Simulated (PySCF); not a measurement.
# Vertical ionisation of several complexes

Computed with PySCF 2.14.0, PBE0, def2-SVP on the ligands and scalar-relativistic core potentials on the metal (def2; Stuttgart 1997 for actinides; CRENBL for Ra), no spin-orbit coupling, vacuum. One electron is taken off at the relaxed geometry; the lower of the one or two spin states computed is given. Charges are Mulliken's.

```
    compound    state  point group  M–first ligand (Å)  ionisation energy (eV)  −ε(HOMO) (eV)  state after  change of charge on M (e)  spin on M after (e)
  [Hg(CN)3]−  singlet          D3h               2.149                    6.49           4.62      doublet                       0.21                 0.07
     [TlF4]−  singlet           Td               2.072                    6.95           4.64      doublet                       0.22                -0.09
[HgH3(H2O)]−  singlet    nearly Cs               1.779                    3.43           1.35      doublet                       0.32                 0.10
     [CmO2]−    octet          D∞h               1.867                    1.04          -0.39       septet                       0.91                 6.26
     [RaSF]−  singlet           Cs               2.791                    1.58           0.24      doublet                       0.70                 0.01
```

Question: What follows for compound [PbO(OH)]−, state singlet, point group Cs, M–first ligand (Å) 1.976?

Answer: ionisation energy (eV): 1.95, −ε(HOMO) (eV): 0.23, state after: doublet, change of charge on M (e): 0.54, spin on M after (e): -0.07.

One start shape was tried for each compound. Distances are means of the shortest metal–ligand contacts. Small gap, closed shell not tested for a spin-broken solution: [RaSF]−. Open shells may have lower solutions than those found. Unstable modes were found for [HgH3(H2O)]−.

Time and hardware: 18 timed runs behind this (inputs of 3 to 7 atoms) needed 0.9 to 40 s of wall time each (median 5.9 s), on 2 to 4 threads of various AMD EPYC, Arm Neoverse and Intel Xeon processors. The hosts were shared, so the times are rough.
